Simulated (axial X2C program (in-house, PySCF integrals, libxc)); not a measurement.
## Testing model relations on LrAt

A bond curve at the PBE0 level, with spin–orbit coupling, was computed with an in-house all-electron X2C program for linear molecules (integrals from PySCF) (basis Lr dyall-v2z [12s14p11d9f], At dyall-v2z [10s12p9d5f] (cores contracted in-house)) for the state Ω = 0 (closed shell). Its fit gives Re = 2.9651 Å, ωe = 118.4 cm⁻¹, ωexe = 0.158 cm⁻¹ and αe = 3.278e-05 cm⁻¹; the masses are 262.1097 and 209.9871 u. Two-component means X2C with spin–orbit coupling and atomic mean-field Coulomb and Gaunt terms.

**Question.** Find the reduced mass, Be and the force constant.

**Answer.** From the PBE0 values: μ = 116.5855 u. Be = 16.8576/(μ Re²) = 0.01645 cm⁻¹. k = 5.8918×10⁻⁷ μ ωe² = 0.963 mdyn/Å.

**Question.** The dipole moment p changes by 5.19 D/Å at Re. What harmonic infrared intensity follows?

**Answer.** I = 42.256 × (dp/dR)²/μ = 9.8 km/mol.

**Question.** Give B0, the J = 1←0 line in GHz and the most populated J at 300 K (kT = 208.5 cm⁻¹).

**Answer.** B0 = Be − αe/2 = 0.01643 cm⁻¹; 2B0 = 0.9851 GHz; J(max) ≈ √(kT/2B0) − 1/2 = 79.2, so J = 79.

**Question.** A Morse curve ties αe to the other constants (Pekeris). How well does that hold?

**Answer.** αe(Morse) = 6Be²/ωe × (√(ωexe/Be) − 1) = 2.878e-05 cm⁻¹; the PBE0 curve gives 3.278e-05 cm⁻¹, a ratio of 0.88.

**Question.** Estimate the centrifugal constant by the Kratzer relation.

**Answer.** D = 4Be³/ωe² = 1.27e-09 cm⁻¹.

One determinant describes the state; a PBE0 search over occupations chose it and may have missed a lower one.

The calculation behind this (2 atoms in its input) took 39 s on one thread (processor not recorded).
